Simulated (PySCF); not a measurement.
**Polarisability and C₆ of Bk(83+) (berkelium, charge +83)**

[Ne] 3s2 3p2, high-spin 3P determinant. Computed with PySCF 2.14 in an even-tempered Gaussian basis (16 s from 31 bohr⁻², ratio 2.5; 13 p from 40 bohr⁻², ratio 2.5; 4 d from 150 bohr⁻², ratio 2.7; 4 f from 230 bohr⁻², ratio 2.7), with the spin-free X2C one-electron Hamiltonian (Gaussian nucleus). Coupled (time-dependent) response in atomic units; α is the mean over directions.

```
method  mean α (bohr³)                     α xx, yy, zz  C₆ (like pair)      S(−4)
   UHF       0.0004227  0.0005390, 0.0003645, 0.0003645       7.864e-06  1.540e-07
  PBE0       0.0004201  0.0005358, 0.0003623, 0.0003623       7.795e-06  1.522e-07
```

S(−4) is the Cauchy moment in α(ω) = α(0) + S(−4) ω² + …

Spin-orbit coupling is absent.

α(iu) at UHF:

```
u (hartree)  α(iu) (bohr³)
          0      0.0004227
       6.00      0.0004172
       12.0      0.0004017
       24.0      0.0003506
       36.0      0.0002912
       48.0      0.0002376
       60.0      0.0001943
       90.0      0.0001250
        120      8.868e-05
        180      5.521e-05
        300      3.206e-05
```

A single London oscillator, α(iu) = α/(1 + u²/ω²), gives C₆ = (3/4) ω α². Matching the computed C₆ needs ω = 4 × 7.864e-06 / (3 × 0.0004227²) = 58.7 hartree.

For an ion, C₆ is the dispersion term alone; charge-induced terms of lower order in 1/R come first.

The components differ because the open shell of this determinant is not spherical; for a pure term their mean is the scalar polarisability.

Spin-orbit coupling is strong in this species (close to jj coupling), so the high-spin LS determinant is a model state, not a physical level.
